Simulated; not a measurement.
Gas-phase electronic energies from the program, PBE0-D4/def2-TZVP geometries. CCSD(T)/CBS adds triple-zeta CCSD(T) − MP2 to the extrapolated MP2 energy (def2 sets, frozen cores). def2 core potentials past Kr. For Sn outer-core shells are correlated without core-valence functions, which leaves a few kJ/mol of doubt a bond. One conformer a species, not always the lowest.

Consider the formal exchange of groups at the Sn–C bond: `[CH3][SnH]([CH3])[SiH3]` + `C#CCOC` → `[CH3][SnH2][SiH3]` + `C#CCOCC`.

| species | CCSD(T)/CBS(def2) energy (Eh) |
| --- | --- |
| `[CH3][SnH]([CH3])[SiH3]` | -585.22777 |
| `C#CCOC` | -230.89724 |
| `[CH3][SnH2][SiH3]` | -545.95552 |
| `C#CCOCC` | -270.16491 |

(1) Work out ΔE.

Largest T1 diagnostic among the species: 0.012.

## Answers

(1) ΔE = (-545.95552) + (-270.16491) − (-585.22777) − (-230.89724) = 0.00458 Eh = +0.12 eV.

In def2-TZVPP, CCSD(T) changes the Hartree–Fock value by +0.08 eV (the triples alone add +0.01 eV) and MP2 changes it by +0.12 eV.

Wall-clock times of runs on species here: CCSD(T)/def2-TZVPP single point (4 runs), 3.9 s to 13 min each. They ran on 2 to 4 threads of AMD EPYC 7R13 or Arm Neoverse V1 (where recorded), plus one NVIDIA H100 GPU for one of the runs. Some shared hosts and GPUs; development build.
